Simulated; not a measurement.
Isolated molecules relaxed with PBE0-D4/def2-TZVP; ΔE leaves out vibrations. CCSD(T)/CBS is the MP2 limit (def2-TZVPP, def2-QZVPP) plus CCSD(T) − MP2 in def2-TZVPP, frozen cores. Functionals use def2-TZVPP. def2 core potentials past Kr. For Sn outer-core shells are correlated without core-valence functions, which leaves a few kJ/mol of doubt a bond. One conformer a species, not always the lowest.

Consider the redistribution: `C[N](C)[SnH2][OH]` + `C[SiH](F)BS` → `C[N](C)[SnH]([OH])[F]` + `C[SiH2]BS`.

```tsv
level	ΔE (kJ/mol)
PBE-D4	53.4
r2SCAN-D4	58.4
B2PLYP	60.7
PBE0	58.9
MP2/def2-TZVPP	65.3
SCS-MP2/def2-TZVPP	63.9
CCSD(T)/def2-TZVPP	64.3
MP2/def2-QZVPP	62.0
```

(1) What does CCSD(T)/CBS give? (Estimate.)

Largest T1 diagnostic among the species: 0.014.

Answers

(1) The calculation gave: +59.2 kJ/mol. The listed levels differ from it by -5.8, -0.8, 1.5, -0.3, 6.1, 4.7, 5.1, 2.8 kJ/mol.

From PBE to PBE0 (25 % exact exchange), in def2-TZVPP and without D4, ΔE moves by +6.6 kJ/mol.

CCSD(T)/CBS has its own doubt, a few kJ/mol and more with outer-core shells, so smaller differences from it don't rank the levels.

Wall times of runs on species here: PBE0-D4/def2-TZVP vibrational analysis (2 runs), 2.2 to 2.3 min each. They ran on 2 to 4 threads of AMD EPYC 9B14 (where recorded). Some shared hosts; development build.
